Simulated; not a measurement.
Abridged output of a molecular run:

```
Functional definition: HF
1285 factors; integrals over basis functions are off by at most 8.2e-4 eV
mean field evaluation 1: about -63975.6339 eV, gradient 4.0e1 eV
mean field evaluation 2: about -63975.8585 eV, gradient 4.0e1 eV
mean field evaluation 4: about -63979.2617 eV, gradient 4.1e0 eV
mean field evaluation 8: about -63979.3372 eV, gradient 3.8e-1 eV
mean field evaluation 16: about -63979.3382 eV, gradient 1.6e-6 eV
mean field -63979.33817171 eV, -2351.1973110573 hartree, gradient 1.6e-6 eV, S^2 0.000000; 0 other end points of the search recorded, 0 dependent functions left out
13 core orbitals not correlated: weight in the atoms' cores, before any rotation towards them, 1.000 or more for the frozen orbitals, at most 0.000 for the correlated occupied ones
reference -63979.33817171 eV, -2351.1973110573 hartree; 19, 19 occupied and 168, 168 virtual orbitals, 1285 factors
second order -28.63569835 eV of doubles, -0.00000000 eV of singles
cycle   1  -27.93149708 eV  change    7.0e-1 eV  update   1.3e-1
cycle   2  -28.66893594 eV  change   -7.4e-1 eV  update   4.0e-2
cycle   3  -28.83143228 eV  change   -1.6e-1 eV  update   2.0e-2
cycle   4  -28.81338649 eV  change    1.8e-2 eV  update   5.2e-3
cycle   5  -28.80931620 eV  change    4.1e-3 eV  update   2.2e-3
cycle   6  -28.81124522 eV  change   -1.9e-3 eV  update   6.8e-4
cycle   7  -28.81121072 eV  change    3.4e-5 eV  update   2.6e-4
cycle   8  -28.81101258 eV  change    2.0e-4 eV  update   9.3e-5
cycle   9  -28.81102668 eV  change   -1.4e-5 eV  update   3.6e-5
perturbative correction -1.16453617 eV, -0.0427959148 hartree
Total energy: -64009.31373455 eV, -2352.2988926736 hartree
```

Its atoms:

Cartesian coordinates in Å:
```
F 1.299 1.937 0.055
C 0.623 0.807 0.019
C 0.797 -0.387 0.583
Ge -0.793 -0.324 -0.462
F -2.322 -0.169 0.349
H 1.506 -0.866 1.247
H -1.109 -0.998 -1.791
```

**Question.** Which basis set was used?
A. def2-TZVPP
B. def2-SVPD
C. def2-TZVPPD
D. cc-pV(Q+d)Z

**Answer.** A. It gives 200 functions.

**Question.** Write the keys of the input that set method, charge and spin (a neutral closed shell needs none for the last two).

**Answer.** 
```yaml
correlation: {method: ccsd_t}
```

Wall-clock time of a run on this molecule (7 atoms): CCSD(T)/def2-TZVPP single point, 80 s. It ran on 4 threads of Arm Neoverse V2. The host was shared with other jobs. The program was a development build.
